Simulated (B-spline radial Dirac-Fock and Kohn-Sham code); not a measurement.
## The N4-O23O23 Auger spectrum of Th

System: atomic thorium, [Rn] 6d2 7s1 7p1 (an excited configuration).

The run's input, task.json:

```json
{"items": [{
  "Z": 90,
  "q": 0,
  "cfg": [[1, 0, 2], [2, 0, 2], [2, 1, 6], [3, 0, 2], [3, 1, 6], [3, 2, 10], [4, 0, 2], [4, 1, 6], [4, 2, 10], [4, 3, 14], [5, 0, 2], [5, 1, 6], [5, 2, 10], [6, 0, 2], [6, 1, 6], [6, 2, 2], [7, 0, 1], [7, 1, 1]],
  "A": 232,
  "rrms": 5.7848,
  "do": ["binding", "quiet", "double"]
}]}
```

Run with: `python xray_run.py task.json out`

Method: ΔSCF Dirac-Fock with Breit, self-energy and vacuum polarisation, finite nucleus, configuration average. Computed with a radial atomic solver. The two-hole levels come from diagonalising the Coulomb interaction among the jj configurations; intensities are independent-particle Coulomb rates. Kinetic energies are from the vacuum level. Electron correlation is not included. Open outer shells are spectators and are not coupled to the holes.

```
kinetic energy (eV)  J  leading jj holes (weight)  leading LS term (weight)
              216.3  0                O2O2 (1.00)                ³P0 (0.62)
              264.4  2                O2O3 (1.00)                ¹D2 (0.70)
              267.1  1                O2O3 (1.00)                ³P1 (1.00)
              307.8  0                O3O3 (1.00)                ¹S0 (0.62)
              312.9  2                O3O3 (1.00)                ³P2 (0.70)
```

The intensity is shared as follows: 264.4 eV 66.4 %, 312.9 eV 20.5 %, 216.3 eV 11.8 %, 267.1 eV 0.9 %, 307.8 eV 0.5 %.

The strongest line, by its leading LS label ¹D2, lies at 264.4 eV. The mean weight of the leading component is 1.00 in jj and 0.73 in LS coupling, so jj labels describe these levels better.
